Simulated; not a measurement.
Values are calculated unless marked as measured or tabulated.
Exchange energies: the exact (Fock) value of the Kohn-Sham orbitals and density-functional approximations, as 100 (|E| - |E exact|)/|E exact|, negative where the magnitude is too small. Species: Ac+ [Rn] 7s2; Ne3+ [He] 2s2 2p3. Level of theory: non-relativistic Kohn-Sham, PBE, spin-polarised, spherical densities, point nucleus (a radial shooting solver on a logarithmic mesh with Libxc functionals). Every spin shell is full or empty, so the densities are truly spherical. Functionals are evaluated on that one density, not self-consistently.

functional            Ac+      Ne3+
exact (hartree)  -408.185  -10.4797
LDA                 -3.67    -10.15
B88                 +0.02     -0.21
PBE                 -0.37     -0.89
PW91                +0.01     -0.51
PW86                -0.46     +0.41
OPTX                +1.97     -0.08
WC                  -0.63     -2.34
AM05                -3.49     -8.40
G96                 +0.43     -0.11
EV93                -0.58     +2.48
TPSS                -0.49     +0.23
SCAN                0.00     +0.04
r2SCAN              -0.24     -0.13
Tao-Mo              -0.87     +0.07
MVS                 +0.02     -0.33

Time and hardware: of two timed runs behind this, the shorter took 0.15 s of wall time and the longer 0.47 s, on one thread (processor not recorded).
